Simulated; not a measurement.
Values are calculated unless marked as measured or tabulated.
Species: Lr XC. Configuration: [Ne] 3s2 3p2 (the NIST ground configuration).

Code: a radial shooting solver on a logarithmic mesh with Libxc functionals. Model: non-relativistic Kohn-Sham, LDA (Slater exchange, Perdew-Wang correlation), spin-unpolarised, spherical densities, point nucleus; relativity is left out, which matters for an element this heavy.

Energy parts (hartree):
part                       energy
total                 -22279.2511
kinetic                22277.6529
electron-nucleus      -45822.4137
Hartree                 1452.3210
exchange-correlation    -186.8112

Orbitals (lengths in bohr, moments of r in powers of bohr; <r^-3> diverges for s and p1/2; r(max) is where P^2 peaks; r(90%) holds 90 % of the orbital's charge):
orbital  occ.  eigenvalue (hartree)  <1/r>  <r^-3>    r(max)  r(90%)
1s          2             -4991.909  102.4       -  0.009747  0.0261
2s          2             -1138.617  24.71       -   0.05225  0.0922
2p          6             -1119.203  24.71   40940   0.04034  0.0816
3s          2             -481.7796  10.61       -    0.1344   0.202
3p          2             -474.4189  10.57   11230    0.1249   0.193

The highest occupied level is 3p at -12909.6 eV. For comparison, the ionisation energy in NIST's Atomic Spectra Database is 15300 eV (theoretical). In exact Kohn-Sham theory the highest level is minus the ionisation energy, but local and semilocal functionals leave it too shallow, through self-interaction and a potential that decays too fast; potentials with the right tail come closer. Summed over all electrons, <r^2> = 0.1120 bohr^2, which gives a Langevin (diamagnetic) susceptibility term of -0.0887 x 10^-6 cm^3/mol. Virial ratio -V/T = 2.00007. The density falls to 0.001 e/bohr^3 at r = 0.42 bohr.

Beside tabulated values, note that spin-unpolarised runs miss the spin-polarisation part of the exchange energy of open shells.

Run time: the run behind this took 0.04 s (wall time) on one thread (processor not recorded).
